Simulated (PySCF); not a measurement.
Finite-field polarisability of Se⁻ (selenium, charge -1)

[Ar] 3d10 4s2 4p5, 2P determinant. Computed with PySCF 2.14 in aug-cc-pwCVDZ-PP with ECP10MDF, with a scalar-relativistic core potential. Frozen: 3s2 3p6 3d10. Energy changes in a uniform field (μhartree):

```tsv
axis	F (au)	HF	MP2	CCSD	CCSD(T)
x	0.0024	-98.937	-102.118	-103.420	-104.222
x	0.0048	-395.896	-408.650	-413.886	-417.098
y	0.002	-99.272	-105.887	-108.072	-110.063
y	0.004	-397.294	-423.747	-432.524	-440.488
```

By symmetry the remaining axis equals y.

(1) Derive α along x at CCSD(T) from the two fields.

(2) And the mean polarisability at each level?

The polarisability of an anion needs two sets of diffuse s and p functions; this basis lacks them, so these values show the method and not the converged property.

A double-zeta set is small for polarisabilities.

Answers

(1) With ΔE = −αF²/2 − γF⁴/24, α = −(16 ΔE(F) − ΔE(2F))/(6F²) = 36.18 bohr³.

(2) The components xx, yy, zz at CCSD(T) are 36.18, 55.02, 55.02, the third axis being equal by symmetry to one of the two computed. Means: HF 44.53, MP2 47.11, CCSD 47.99, CCSD(T) 48.74 bohr³.
